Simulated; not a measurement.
The input (input.yaml):

```yaml
crystal:
  periodic: [false, false, false]
  atoms:
    - { symbol: Ga, position_ang: [-1.4507, -1.0973, 0.0731] }
    - { symbol: S, position_ang: [0.8156, -2.1791, 0.9195] }
    - { symbol: H, position_ang: [-1.9842, -1.594, -1.2947] }
    - { symbol: H, position_ang: [-2.3576, -0.6542, 1.2567] }
    - { symbol: H, position_ang: [0.8799, -0.5368, 0.2019] }
    - { symbol: O, position_ang: [0.1268, 0.4015, -0.2161] }
    - { symbol: C, position_ang: [0.729, 1.5872, -0.6757] }
    - { symbol: H, position_ang: [0.6053, -1.6323, 2.1151] }
    - { symbol: H, position_ang: [-0.0569, 2.3101, -0.9001] }
    - { symbol: H, position_ang: [1.3809, 1.9976, 0.1009] }
    - { symbol: H, position_ang: [1.3119, 1.3972, -1.5806] }
basis:
  gaussian: { orbitals: def2-SVP }
hamiltonian:
  xc: lda
relax:
  f_tol: 0.15
  max_steps: 25
  restrain:
    - { distance: [0, 5], at: 1.88, k: 30.0 }
    - { distance: [4, 1], at: 1.36, k: 30.0 }
    - { distance: [0, 1], at: 3.57, k: 30.0 }
    - { distance: [4, 5], at: 2.27, k: 30.0 }
```

Launched with:

```bash
$ dft run input.yaml --threads 2 --pin off --max-ram 3072MiB --backend cpu --events-out ev --progress --plain --runs-dir out
```

Hardware: 2 threads of Intel(R) Xeon(R) CPU @ 2.60GHz (Ice Lake) (shared host).

Roughly how long does this run take, and how much memory?

20 s, with a peak of 0.18 GiB, for 16 ionic steps.
